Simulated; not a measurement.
Minus the highest occupied eigenvalue as an estimate of the ionisation energy, Fe20+ to Fe25+. The LB94 potential has the -1/r tail that LDA and GGA lack but no energy functional. All-electron calculation, Dirac Kohn-Sham, LB94 model potential, spin-unpolarised, spherical densities, finite nucleus; open shells fill j = l - 1/2 first; Fermi nuclear charge, rms radius 3.7377 fm. Program: a radial shooting solver on a logarithmic mesh with Libxc functionals.

| species | configuration | HOMO | -e(HOMO) (eV) | <r> (bohr) | IE, NIST (eV) | kind |
|---|---|---|---|---|---|---|
| Fe20+ | [He] 2s2 2p2 | 2p1/2 | 1672.4 | 0.212 | 1687 | semi-emp. |
| Fe21+ | [He] 2s2 2p1 | 2p1/2 | 1781.5 | 0.208 | 1798 | semi-emp. |
| Fe22+ | [He] 2s2 | 2s1/2 | 1941.6 | 0.242 | 1950 | semi-emp. |
| Fe23+ | [He] 2s1 | 2s1/2 | 2035.9 | 0.239 | 2045.8 | theory |
| Fe24+ | [He] | 1s1/2 | 8781.0 | 0.0579 | 8828.2 | theory |
| Fe25+ | 1s1 | 1s1/2 | 9169.3 | 0.0572 | 9277.7 | theory |

Reference values: NIST Atomic Spectra Database (exp. = measured, semi-emp. = semi-empirical, theory = theoretical value adopted there). Spin polarisation and multiplet splitting are left out.

Beside tabulated values, note that spin-unpolarised runs miss the spin-polarisation part of the exchange energy of open shells.

Time and hardware: 6 timed runs behind this took 0.02 to 0.06 s of wall time each (median 0.05 s), on one thread (processor not recorded).
